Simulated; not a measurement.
Values are calculated unless marked as measured or tabulated.
All-electron atom: the lawrencium ion Lr2+ in [Rn] 5f14 7s1.

Level of theory: scalar-relativistic Kohn-Sham, Slater X-alpha with alpha = 0.926, spin-polarised, spherical densities, finite nucleus; open shells are filled with parallel spins first (spin-orbit coupling, left out, can overturn this in heavy ions); Fermi nuclear charge, rms radius 5.95 fm (estimated from 0.836 A^(1/3) + 0.57 fm) (a radial shooting solver on a logarithmic mesh with Libxc functionals).

Energy parts (hartree):
total: -37680.2705
kinetic: 46829.4620
electron-nucleus: -97508.1967
Hartree: 13770.9346
exchange: -772.4704

Orbitals (lengths in bohr, moments of r in powers of bohr):
orbital,occ.,eigenvalue (hartree),<r>,<r^4>
1s up,1,-5665.126,0.01142,1.041e-07
1s down,1,-5665.126,0.01142,1.041e-07
2s up,1,-1111.870,0.04783,0.00001335
2s down,1,-1111.870,0.04783,0.00001335
2p up,3,-881.8591,0.04623,0.00001391
2p down,3,-881.8589,0.04623,0.00001391
3s up,1,-291.8134,0.1238,0.0004686
3s down,1,-291.8134,0.1238,0.0004686
3p up,3,-229.4567,0.1308,0.0006180
3p down,3,-229.4567,0.1308,0.0006180
3d up,5,-184.6167,0.1197,0.0004855
3d down,5,-184.6167,0.1197,0.0004855
4s up,1,-79.86248,0.2648,0.008923
4s down,1,-79.86225,0.2648,0.008922
4p up,3,-59.53985,0.2904,0.01324
4p down,3,-59.53955,0.2904,0.01324
4d up,5,-42.40477,0.2994,0.01610
4d down,5,-42.40446,0.2994,0.01610
4f up,7,-25.41643,0.2873,0.01562
4f down,7,-25.41623,0.2873,0.01562
5s up,1,-19.31796,0.5322,0.1397
5s down,1,-19.31801,0.5322,0.1396
5p up,3,-12.70803,0.6063,0.2414
5p down,3,-12.70803,0.6063,0.2414
5d up,5,-6.72400,0.6955,0.4509
5d down,5,-6.72368,0.6955,0.4507
5f up,7,-1.25819,0.9548,2.416
5f down,7,-1.25512,0.9497,2.290
6s up,1,-3.39538,1.159,3.229
6s down,1,-3.39187,1.157,3.190
6p up,3,-1.84887,1.469,8.852
6p down,3,-1.83521,1.455,8.372
7s up,1,-0.75324,2.868,119.1
7s down,0,-0.66067,2.822,115.9

The highest occupied level is 7s up at -20.497 eV. Summed over all electrons, <r^2> = 53.86 bohr^2, which gives a Langevin (diamagnetic) susceptibility term of -42.7 x 10^-6 cm^3/mol.

The calculation behind this took 0.36 s (wall time) on one thread (processor not recorded).
